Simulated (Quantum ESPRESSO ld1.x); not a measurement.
Results of a calculation; reference values are marked as such.
Hg7+, configuration [Xe] 4f14 5d5. Level of theory: Dirac Kohn-Sham, PBE, spin-unpolarised, spherical densities, point nucleus; open shells are shared between the two j in proportion to 2j + 1 (ld1.x of Quantum ESPRESSO 7.5).

Normalised radial functions P(r) = r R(r) (large component), r in bohr:

```
   r/bohr * 5d5/2 (the largest magnitude, 1, reaches the edge; | marks zero)
 0.001258                             *
 0.001907                             *
 0.002891                             *
 0.004383                             *
 0.006644                             *
  0.01015                             *
  0.01539                             *
  0.02333                             |*
  0.03537                             | *
  0.05361                             |    *
  0.08127                             |        *
   0.1232                             |        *
   0.1882                             |*
   0.2854                 *           |
   0.4326                  *          |
   0.6557                             |         *
    0.994                             |                          *
    1.507                             |                     *
    2.284                             |      *
     3.49                             |*
```

5d5/2: eigenvalue -105.30 eV, 2 radial nodes at r = 0.191, 0.549 bohr, <r> = 1.24 bohr, 90 % of the charge inside 1.82 bohr.

The run behind this took 1.4 s of wall time on one thread (processor not recorded).
